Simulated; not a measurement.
Q: These are the eigenvalues of the occupied orbitals of an atom or ion with whole-number occupations (eV). Calculated with a radial shooting solver on a logarithmic mesh with Libxc functionals: scalar-relativistic Kohn-Sham, PBE, spin-polarised, spherical densities, finite nucleus; Fermi nuclear charge, rms radius of each element as measured or else 0.836 A^(1/3) + 0.57 fm.

1s up: -142740.2
1s down: -142740.1
2s up: -27731.07
2s down: -27730.99
2p up: -22328.98
2p down: -22328.89
3s up: -7321.092
3s down: -7320.042
3p up: -5849.516
3p down: -5848.394
3d up: -4732.343
3d down: -4731.446
4s up: -2085.687
4s down: -2084.995
4p up: -1606.247
4p down: -1605.659
4d up: -1180.566
4d down: -1179.900
4f up: -750.7106
4f down: -749.6802
5s up: -617.3564
5s down: -614.1639
5p up: -462.1463
5p down: -458.2065
5d up: -313.5705
5d down: -309.1111
6s up: -216.6652
6s down: -212.4398
5f up: -172.3080
6p up: -169.8212
6p down: -166.3563

Which element is it, and in what charge state? The configuration may be excited. Open shells, if any, are filled with parallel spins first.

A: Z = 100, fermium, charge +10: Fm10+ in [Hg] 5f5 6p5. The list shows which subshells hold electrons but not how many an open one holds; the 1s level, -5245.6 hartree, gives Z - s = 102.4 by -(Z - s)^2/2, which with screening and relativity narrows Z to a few neighbours, and the depths of the outer levels then fix element, charge and occupations together.

Run time: the calculation behind this took 0.32 s on one thread (processor not recorded).
